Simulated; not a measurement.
`[SiH3]CB[AsH2]` + `N[CH2][InH2]` → `N[CH]([AsH2])[InH2]` + `BC[SiH3]`  (formal exchange of groups at the As–B bond)

Program: an electronic-structure code. Geometries: PBE0-D4/def2-TZVP. ΔE: electronic, gas phase. CBS: MP2 limit from def2 TZ/QZ plus the TZ coupled-cluster correction, frozen cores. def2 core potentials past Kr. For As, In outer-core shells are correlated without core-valence functions, which leaves a few kJ/mol of doubt a bond. Scalar relativity is left out up to krypton. One conformer a species, not always the lowest.

`[SiH3]CB[AsH2]`:

```xyz
12

Si    0.240   -1.459   -1.070
C    -0.803   -0.478    0.170
B    -0.388    0.999    0.064
As    1.197    1.770    1.034
H     1.672   -1.419   -0.677
H    -0.219   -2.873   -1.084
H     0.102   -0.896   -2.438
H    -0.614   -0.948    1.140
H    -1.840   -0.657   -0.133
H    -0.884    1.704   -0.769
H     0.961    1.145    2.396
H     0.575    3.110    1.367
```

`N[CH2][InH2]`:

Cartesian coordinates in Å:
```
N 1.186 0.082 -0.861
C 0.516 0.295 0.417
In -1.600 -0.144 0.226
H 1.061 -0.865 -1.192
H 2.185 0.240 -0.787
H 0.591 1.351 0.689
H 0.932 -0.272 1.264
H -2.074 -1.298 -0.978
H -2.796 0.611 1.222
```

`N[CH]([AsH2])[InH2]`:

Z-matrix (Å, degrees):
```
C
As 1 2.004
In 1 2.173 2 101.5
N 1 1.454 2 106.0 3 -127.6
H 1 1.091 2 104.2 3 117.4
H 2 1.532 1 95.0 3 56.1
H 2 1.538 1 96.7 3 -35.6
H 3 1.725 1 123.2 2 82.1
H 3 1.734 1 113.6 2 -90.7
H 4 1.012 1 111.6 2 85.5
H 4 1.011 1 111.2 2 -154.7
```

`BC[SiH3]`:

Z-matrix (Å, degrees):
```
C
Si 1 1.896
B 1 1.532 2 106.4
H 1 1.094 2 104.2 3 -121.9
H 1 1.094 2 104.4 3 122.1
H 2 1.486 1 111.0 3 -59.0
H 2 1.486 1 110.8 3 62.0
H 2 1.486 1 108.7 3 -178.5
H 3 1.198 1 120.6 2 88.6
H 3 1.198 1 120.7 2 -87.3
```

| species | CCSD(T)/CBS(def2) energy (Eh) |
| --- | --- |
| `[SiH3]CB[AsH2]` | -2591.73639 |
| `N[CH2][InH2]` | -286.12674 |
| `N[CH]([AsH2])[InH2]` | -2521.72764 |
| `BC[SiH3]` | -356.11784 |

(1) Work out ΔE.

(2) What do rigid-rotor, harmonic-oscillator terms from PBE0-D4/def2-TZVP frequencies (298.15 K, 1 bar) make of the CCSD(T)/CBS value? (An estimate is asked.)

Largest T1 diagnostic among the species: 0.013.

## Answers

(1) ΔE = (-2521.72764) + (-356.11784) − (-2591.73639) − (-286.12674) = 0.01765 Eh = +46.3 kJ/mol.

(2) The program gave: ΔZPE = -6.1 kJ/mol, ΔH = +41.0 kJ/mol, ΔS = -2 J/(mol·K), ΔG = +41.7 kJ/mol. Modes under 50 cm⁻¹ make the entropy rough.

From BLYP to BHLYP (50 % exact exchange), in def2-TZVPP and without D4, ΔE moves by +9.0 kJ/mol. Leaving LDA and LC-ωPBE aside and taking each functional with its dispersion term where it has one, the values, not all of them listed here, spread over 11.6 kJ/mol, from BLYP-D4 to PBE-QIDH.

Wall-clock times of runs on species here (9 to 12 atoms): BLYP-D4/def2-TZVPP single point (4 runs), 1.6 to 2.6 s each on 2 to 4 threads; PBE0-D4/def2-TZVPP single point (4 runs), 2.2 to 3.4 s each on 2 to 4 threads; LC-wPBE/def2-TZVPP single point (4 runs), 2 to 3.4 s each on 2 to 4 threads; PBE0-D4/def2-TZVP relaxation (4 runs), 18 to 92 s each on 2 to 4 threads; CCSD(T)/def2-TZVPP single point (4 runs), 9 s to 4.4 min each on 2 to 4 threads, plus one NVIDIA H100 GPU for one of the runs; PBE0-D4/def2-TZVP vibrational analysis (4 runs), 93 s to 3 min each on 2 to 4 threads. They ran on various AMD EPYC, Arm Neoverse and Intel Xeon processors. The hosts and some GPUs were shared with other jobs. The program was a development build.
